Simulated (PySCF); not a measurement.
**NMR parameters of (ClGe)4O6 adamantane**

(ClGe)4O6 adamantane, Cl4Ge4O6.

Bonds: Ge1-Cl2 2.094 Å, Ge1-O3 1.773 Å, Ge1-O9 1.772 Å, Ge1-O13 1.771 Å, O3-Ge4 1.773 Å, Ge4-Cl5 2.093 Å, Ge4-O6 1.773 Å, Ge4-O14 1.772 Å, O6-Ge7 1.773 Å, Ge7-Cl8 2.096 Å, Ge7-O9 1.772 Å, Ge7-O10 1.773 Å, O10-Ge11 1.773 Å, Ge11-Cl12 2.093 Å, Ge11-O13 1.771 Å, Ge11-O14 1.771 Å.

GIAO calculations in PySCF 2.14.0 with density-fitted response routines on the PBE0-D3(BJ)/def2-SVP structure: isolated species, non-relativistic, equivalent atoms averaged; basis pcSseg-1 (pcSseg-2 on Ge).

Question: Give the isotropic shieldings (ppm) with PBE0.

Answer: 
```tsv
atoms	environment	PBE0
Ge1/Ge4/Ge7/Ge11	germanium bonded to Cl, 3 O	1338
Cl2/Cl5/Cl8/Cl12	chlorine bonded to Ge	885
O3/O6/O9/O10/O13/O14	oxygen bonded to 2 Ge	157.5
HOMO–LUMO gap (eV)	–	7.44
```

Question: And the chemical shifts, against references computed in the same way?

Answer: 
```tsv
atoms	nucleus, reference	PBE0
Cl2/Cl5/Cl8/Cl12	³⁵Cl, HCl	58
O3/O6/O9/O10/O13/O14	¹⁷O, H2O	177.0
```

Relativistic effects, spin–orbit coupling among them, are left out; they matter for Ge and for the light atoms bonded to it. Experimental scales use liquid or dissolved standards, which lie at an offset from isolated H2O (liquid H2O: subtract about 36 ppm).

Time and hardware: the PBE0/pcSseg-1 Ge:pcSseg-2 NMR shielding run behind this (14 atoms in its input) took 3.6 min on 2 threads of Intel Xeon 6975P-C, with a peak memory of 4.8 GiB. The host was shared with other jobs.
